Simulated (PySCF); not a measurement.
C₂H₅GeN.
Atom-mapped SMILES: `[CH3:1][GeH2:2][C:3]#[N:4]` (hydrogens: H5, H6, H7 on C1; H8, H9 on Ge2)

Computed by this run: PBE0-D3(BJ)/def2-SVP geometry optimisation, gas phase in PySCF 2.14.0; density fitting, grid level 1; the optimiser is geomeTRIC in internal coordinates, started from a GFN2-xTB structure with every atom displaced at random (about 0.01 Å).

Step 0: E = -60141.9364 eV
```
atom  x, y, z in Å  |  force x, y, z in eV/Å
C1     -1.2516   -0.4224    0.0034   -0.316   1.615  -0.373
Ge2     0.3550    0.6746   -0.1541   -0.609  -0.453   0.429
C3      1.8619   -0.4120    0.2512    3.039  -2.035   0.773
N4      2.8219   -1.0638    0.4980   -2.534   1.667  -0.641
H5     -1.3814   -0.7968    0.9974    0.027  -0.404   0.986
H6     -1.2461   -1.2313   -0.6948    0.160  -0.878  -0.696
H7     -2.1386    0.2033   -0.2287    0.272  -0.108   0.051
H8      0.4283    1.8283    0.8125   -0.100   0.344   0.435
H9      0.6084    1.2030   -1.5186    0.061   0.251  -0.964
```

Task: Estimate the geometry and energy of step 1. (The exact step hangs on the optimiser's Hessian estimate; all steps are aligned on step 0, rigid shifts and turns removed.)

Result: E = -60142.0443 eV, largest force 0.514 eV/Å
```
atom  x, y, z in Å  |  force x, y, z in eV/Å
C1     -1.1952   -0.4190    0.0087   -0.294   0.403  -0.126
Ge2     0.3583    0.7388   -0.1685   -0.150  -0.168   0.111
C3      1.8528   -0.3980    0.2479   -0.181   0.094  -0.044
N4      2.6322   -1.2081    0.5202    0.350  -0.184   0.083
H5     -1.2849   -0.8053    1.0283    0.114  -0.103   0.139
H6     -1.1471   -1.2503   -0.7010    0.128  -0.157  -0.054
H7     -2.1120    0.1499   -0.2112    0.036   0.038  -0.006
H8      0.3809    1.9027    0.8190   -0.020   0.059   0.145
H9      0.5729    1.2721   -1.5769    0.018   0.019  -0.248
```

The energy changes by -0.1079 eV. The first-order estimate −F·Δx gives -0.3070 eV and the mean of the old and new forces, exact on a quadratic surface, -0.1479 eV. The step makes an angle of 80° with the force vector and moves no atom by more than 0.239 Å.

What follows is the cost of the whole optimisation. Hardware: one thread of an Arm Neoverse V1, no GPU (shared host). Cost: 23 s wall, 0.41 GiB resident at most.
